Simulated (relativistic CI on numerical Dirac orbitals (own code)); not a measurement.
**Fm3+ (5f11) in a crystal field**

Calculated by Dirac-Coulomb-Breit CI, separate exchange-only KLI orbitals for each configuration, QED by a radiative potential, valence Slater integrals scaled by 0.75, one configuration in a parametric crystal field (own radial code).

Field parameters in Wybourne normalisation; cubic f-shell fields have B⁴₄ = √(5/14) B⁴₀ and B⁶₄ = −√(7/2) B⁶₀. The field is a parameter set, without covalency.

S and J are read from ⟨S²⟩ = S(S + 1) and ⟨J²⟩ = J(J + 1) of each level; they are not fictitious spins.

Oh, B40 = 3710, B60 = 1970 cm⁻¹, the lowest 10 levels:

```
E (cm⁻¹)  Degeneracy  Irrep     S     J
     0.0           2     Γ7  1.42  7.49
     437           4     Γ8  1.41  7.49
     861           4     Γ8  1.41  7.49
    1222           2     Γ6  1.41  7.49
    1864           4     Γ8  1.40  7.47
    8841           4     Γ8  0.99  4.59
    8842           2     Γ6  0.97  4.52
    9339           4     Γ8  1.02  4.57
   10694           4     Γ8  1.05  5.44
   10841           2     Γ7  1.02  5.52
```

Principal g values of the ground doublet: 6.77, 6.77, 6.77.

Oh, B40 = 3350, B60 = 1240 cm⁻¹, the lowest 16 levels:

| E (cm⁻¹) | Degeneracy | Irrep | S | J |
| --- | --- | --- | --- | --- |
| 0.0 | 2 | Γ7 | 1.42 | 7.50 |
| 242 | 4 | Γ8 | 1.41 | 7.50 |
| 478 | 4 | Γ8 | 1.41 | 7.49 |
| 889 | 2 | Γ6 | 1.41 | 7.49 |
| 1246 | 4 | Γ8 | 1.41 | 7.48 |
| 8594 | 4 | Γ8 | 0.99 | 4.55 |
| 8660 | 2 | Γ6 | 0.98 | 4.51 |
| 8970 | 4 | Γ8 | 1.01 | 4.52 |
| 10405 | 4 | Γ8 | 1.04 | 5.47 |
| 10535 | 2 | Γ7 | 1.02 | 5.52 |
| 10969 | 4 | Γ8 | 1.01 | 5.50 |
| 11058 | 2 | Γ6 | 1.01 | 5.50 |
| 13166 | 2 | Γ7 | 1.47 | 6.48 |
| 13179 | 4 | Γ8 | 1.36 | 5.83 |
| 13179 | 2 | Γ6 | 1.47 | 6.49 |
| 13600 | 4 | Γ8 | 1.40 | 6.00 |

Principal g values of the ground doublet: 6.75, 6.75, 6.75.

D4h, B20 = 350, B40 = 3090, B44 = 1410, B60 = -440, B64 = -2220 cm⁻¹, the lowest 10 levels:

```csv
E (cm⁻¹),Degeneracy,Irrep,S,J
0.0,2,Γ7,1.42,7.50
95.8,2,Γ6,1.41,7.50
265,2,Γ6,1.41,7.49
318,2,Γ7,1.41,7.50
635,2,Γ7,1.41,7.50
811,2,Γ6,1.41,7.50
1044,2,Γ6,1.41,7.49
1114,2,Γ7,1.41,7.49
8467,2,Γ7,0.99,4.54
8585,2,Γ6,0.98,4.51
```

Principal g values of the ground doublet: 3.47, 8.15, 8.15.

The next free-ion level lies 8191 cm⁻¹ above the lowest; the field splits the ground level into components whose J stays near 15/2 as long as their spread is small against that gap.

Levels of this model without a field, named by their leading LS term (the scale mimics covalency, so terms lie below those of the real free ion): 4I°_15/2 0, 2G°_9/2 8191, 2H°_11/2 10158, 4I°_13/2 12747, 2P°_3/2 12984, 2H°_9/2 19628, 2D°_5/2 20117, 4G°_11/2 21781 cm⁻¹.
